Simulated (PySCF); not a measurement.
Molecule: Sn(H)(Et)2(NH2), SMILES C[CH2][SnH]([CH2]C)[NH2] (C4H13NSn). Atoms near the plane z = 0.6 Å, at the GFN2-xTB optimised geometry (x, y, z in Å): Sn1 (-0.5, -0.2, 0.0), C3 (-1.5, -1.3, 1.6), C4 (-3.0, -1.3, 1.5), C5 (1.7, -0.2, 0.0), C6 (2.3, 0.6, 1.1), H7 (-1.1, 1.4, 0.0), H11 (-1.1, -2.4, 1.5), H12 (-3.4, -1.7, 0.6), H14 (-3.4, -0.3, 1.7), H15 (2.0, -1.2, 0.1), H18 (3.4, 0.6, 1.0), H19 (2.0, 1.7, 1.1).

Calculation: PBE0/def2-SVP, def2 effective core potentials past Kr (PySCF). The core electrons that the potentials of Sn replace are not part of the density. The values are rescaled to run from 0 to 1.

```
|00000000000000000000000000000|
|00000000000000000000000000000|
|00000000000000000000000000000|
|00000000000000000000000000000|
|00000000000000000000000000000|
|00000000000000000000000000000|
|00000000000110000012100000000|
|00000000048985000189820000000|
|00000000499999100599950000000|
|00000000799999300799950000000|
|00000000699999400499942564000|
|00000000289997300168658999200|
|00000000047632221256479999500|
|00002200013222225589769999400|
|00002320012255227779846897100|
|00001220023145227656510121000|
|00002452136312235578620000000|
|00048996237743332489960000000|
|00289998225643210299982000000|
|00289998113421000179982000000|
|00169995003641000027730000000|
|00015751004761000000000000000|
|00000000003651000000000000000|
|00000000000110000000000000000|
|00000000000000000000000000000|
|00000000000000000000000000000|
|00000000000000000000000000000|
|00000000000000000000000000000|
|00000000000000000000000000000|
```
Scale: ten equal steps from 0.000 (start of '0') to 1.00 (end of '9'), in the order '0123456789'; x runs from -5.50 to 5.50, y from -5.50 (bottom) to 5.50 (top).

Which quantity is mapped?
A. electrostatic potential
B. an orbital amplitude
C. electron localisation function
D. Laplacian of the electron density

C, electron localisation function
